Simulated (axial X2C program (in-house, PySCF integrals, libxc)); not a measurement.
Nuclear properties of FrO⁻

Computed with an in-house all-electron X2C program for linear molecules (integrals from PySCF): two-component X2C with atomic mean-field Coulomb and Gaunt terms, Gaussian nuclei, basis Fr dyall-acv3z, O dyall-av3z with contracted cores.

R = 2.415 Å (near the PBE0 minimum at charge -1 of the determinant lowest at the starting distance; the state shown can have its own minimum elsewhere).

Determinant lowest in the PBE0 search, Ω = 1 (⟨Sz⟩ = 1.00, ⟨Lz⟩ = 0.00 at PBE0), spin on the atoms Fr 0.52, O 0.47:

```
level  Eeff magnitude (GV/cm)  Ws magnitude Fr (kHz)  A∥/gI Fr (MHz)  qzz Fr (a.u.)  A∥/gI O (MHz)  qzz O (a.u.)
 PBE0                    16.6                   24.2            1850          -1.95            194          2.72
  PBE                    15.3                   22.6            2050          -1.17            187          2.70
TPSSh                    18.4                   26.4            1730          -1.65            189          2.70
B3LYP                    12.8                     19            2120          -2.00            201          2.75
```

Eeff is the effective electric field on the electron electric dipole moment in this Ω state and Ws the scalar–pseudoscalar constant of the nucleus named (defined with the proton number Z and per Ω); A∥ (defined per Ω) follows by multiplying with gI = μI/(I μN); qzz is the electric field gradient, eQq0 = 234.96 MHz × Q/barn × qzz. The operators were transformed with the bare-nucleus X2C matrices; with these basis sets, hyperfine constants and field gradients can be off by tens of per cent, and where levels differ in sign neither size nor sign is settled.

(1) With gI(17O) = -0.7575, Q(17O) = -0.02558 barn (g factors from the IAEA table of nuclear moments by Stone; Q from Pyykkö, Mol. Phys. 2018), turn the PBE0 values of the first state into constants in MHz.

Each state is one determinant with collinear spin, which with several unpaired electrons need not be a pure state. For an anion, determinants above electron detachment, or with a positive highest level, are held by the basis set. With several open shells hyperfine constants can be off by a factor of several. Open-shell Ω = 0 determinants with evenly filled partner blocks cannot be reached by this program, so the Ω shown need not be the lowest component. Left out as unconverged or as another state under the same occupation: HF in at least one table. States lie within half an eV, so the first need not be the ground state. Further determinants of the search, some of them spin-mixed, are not shown.

## Answers

(1) A∥(17O) = 194 × -0.7575 = -147 MHz; eQq0(17O) = 234.96 × (-0.02558) × (2.72) = -16.3 MHz.

Cost: the calculation behind this (2 atoms in its input) took 8.2 s (wall time) on one thread of Intel Xeon Platinum 8488C (Sapphire Rapids). The host was shared with other jobs.
